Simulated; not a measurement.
Species: Tb21+. Configuration: [Kr] 4d8. All-electron calculation, scalar-relativistic Kohn-Sham, LDA (Slater exchange, Perdew-Zunger correlation), spin-unpolarised, spherical densities, finite nucleus; Fermi nuclear charge, rms radius 5.06 fm. Program: a radial shooting solver on a logarithmic mesh with Libxc functionals.

Normalised radial functions P(r) = r R(r), r in bohr:

r              3p       5s
0.002501   0.0275   0.1377
0.003701   0.0534   0.1774
0.005477   0.1027   0.2176
0.008171   0.1963   0.2461
0.01209    0.3573   0.2383
0.0179     0.6130   0.1621
0.02649    0.9547  -0.0083
0.0392     1.2657  -0.2434
0.05801    1.2411  -0.3937
0.08585    0.4837  -0.2189
0.1271    -0.9807   0.2987
0.188     -2.1651   0.5514
0.2783    -1.9457  -0.1198
0.4151    -0.7994  -0.8014
0.6144    -0.1306   0.1291
0.9093    -0.0060   1.2588
1.346     0.0000   0.7333
1.991     0.0000   0.0934
2.947     0.0000   0.0017

3p: eigenvalue -2198.9 eV, 1 radial node at r = 0.0991 bohr, <r> = 0.237 bohr, 90 % of the charge inside 0.355 bohr. 5s (empty): eigenvalue -461.38 eV, 4 radial nodes at r = 0.0261, 0.103, 0.265, 0.594 bohr, <r> = 0.961 bohr, 90 % of the charge inside 1.34 bohr.

Timing: the calculation behind this took 0.14 s of wall time on one thread (processor not recorded).
